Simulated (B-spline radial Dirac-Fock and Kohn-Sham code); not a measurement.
Form factor and incoherent scattering function of Mg²⁺

System: the Mg²⁺ ion, configuration 1s2 2s2 2p6, inside a Watson sphere of charge -2 and radius 2 Å (a model of the Madelung potential; inside it an electron's potential energy is raised by 14.4 eV).

Input file task.json (cfg lists n, l and occupation; rrms is the nuclear radius in fm):

```json
{"items": [{
  "Z": 12,
  "q": 2,
  "cfg": [[1, 0, 2], [2, 0, 2], [2, 1, 6]],
  "A": 24,
  "rrms": 3.057,
  "watson": [-2, 2.0],
  "do": ["scatter"],
  "s": [0.0, 0.08, 0.09, 0.12, 0.14, 0.17, 0.21, 0.26, 0.32, 0.39, 0.48, 0.59, 0.72, 0.88, 1.08, 1.32, 1.61, 1.97, 2.42, 2.96, 3.62, 4.43, 5.43],
  "pz": [0, 0.1, 0.2, 0.3, 0.4, 0.5, 0.6, 0.8, 1.0, 1.2, 1.4, 1.6, 1.8, 2.0, 2.5, 3.0, 4.0, 5.0, 7.0, 10.0, 15.0, 20.0, 30.0, 40.0, 60.0, 100.0],
  "hv_scatter": [1000, 5000, 8047.8, 10000, 17479.3, 50000, 100000, 200000]
}]}
```

Command: `python xray_run.py task.json out`

The computed values come from a B-spline atomic structure program: configuration-average Dirac-Fock orbitals. f₀ is the Fourier transform of the spherical electron density, S the Waller-Hartree incoherent function, and s = sin θ/λ.

```csv
s (Å⁻¹),f₀,S
0,10.000,0.000
0.08,9.782,0.264
0.09,9.725,0.331
0.12,9.519,0.575
0.14,9.355,0.767
0.17,9.072,1.092
0.21,8.638,1.578
0.26,8.030,2.236
0.32,7.251,3.046
0.39,6.337,3.955
0.48,5.247,4.997
0.59,4.134,6.027
0.72,3.160,6.913
0.88,2.386,7.623
1.08,1.850,8.153
1.32,1.529,8.545
1.61,1.320,8.881
1.97,1.134,9.204
2.42,0.925,9.500
2.96,0.704,9.725
3.62,0.492,9.870
4.43,0.316,9.948
5.43,0.187,9.982
```

f₀ starts at the number of electrons, 10, and has fallen to half at s ≈ 0.50 Å⁻¹. The sum of ⟨r²⟩ over the electrons is 4.710 bohr².
